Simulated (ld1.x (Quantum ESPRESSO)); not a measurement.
## Before and after: TM potential for Po (Z = 84)

```json
{
 "Element": "polonium (Po)",
 "Generator": "ld1.x (Quantum ESPRESSO) 7.5",
 "Type": "norm-conserving Troullier–Martins (Kleinman–Bylander form)",
 "Functional": "LDA (PZ)",
 "Relativity": "scalar-relativistic",
 "Frozen core": "[Xe] 4f14",
 "Valence charge": "16",
 "Reference configuration": "5d10 6s2 6p4",
 "Partial waves": "6p (bound): rc 1.85 bohr; 5d (bound): rc 1.45 bohr; 6s (bound): rc 1.50 bohr",
 "Local potential": "the s channel",
 "Core correction": "none"
}
```

Change: functional Wu–Cohen.

Cutoffs: the cutoffs (Ry, on a coarse ladder) from which the occupation-weighted sum of valence levels, in a spherical-Bessel basis at the reference potential, stays within 10 and 1 mRy of its value at 400 Ry; they do not see the model core or the augmentation charge, which bear on the density cutoff. Errors are all-electron minus pseudo energies relative to the spin-unpolarised reference configuration.

Question: How do hardness, ghosts and transferability respond?

Answer: The potential gets neither clearly harder nor softer (70 Ry and 140 Ry → 70 Ry and 140 Ry); the number of tests with a reliable result goes from 9 to 7; of the 7 tests that both files solve, the error grows in 5 and shrinks in 0 by more than 15 % and 0.3 meV (median size 2.0 → 5.3 meV); neither file shows a bound ghost.

| quantity | base | changed |
| --- | --- | --- |
| cutoff, loose | 70 Ry | 70 Ry |
| cutoff, tight | 140 Ry | 140 Ry |
| bound ghosts | none | none |
| error for 5d10 6s2 6p3, meV [ΔE 9.43 → 9.25 eV] | -2.3 | -2.7 |
| error for 5d10 6s2 6p2, meV [ΔE 26.72 → 26.32 eV] | -2.0 | -5.3 |
| error for 5d10 6s2 6p1, meV [ΔE 52.59 → 51.91 eV] | +1.3 | -11 |
| error for 5d9 6s2 6p5, meV [ΔE 29.28 → 29.28 eV] | -104 | -112 |
| error for 5d10 6s1 6p5, meV [ΔE 11.56 → 11.49 eV] | 0.0 | -1.9 |
| error for 5d10 6s2 6p4.3, meV [ΔE -1.44 → -1.39 eV] | +0.8 | +0.8 |
| error for 5d10 6s2 6p0, meV [ΔE 87.61 → 86.56 eV] | +4.8 | -25 |
| s: phases at 1.99 bohr within 0.05 rad from the reference energy up to (Ry; the scan ends near 5) | 1.1 | 1.1 |
| p: phases at 1.99 bohr within 0.05 rad from the reference energy up to (Ry; the scan ends near 5) | to the end of the scan | to the end of the scan |
| d: phases at 1.99 bohr within 0.05 rad from the reference energy up to (Ry; the scan ends near 5) | 1.4 | 1.4 |

Timing: of two timed runs behind this, the shorter took 2 s of wall time and the longer 2.3 s, on one thread (processor not recorded).
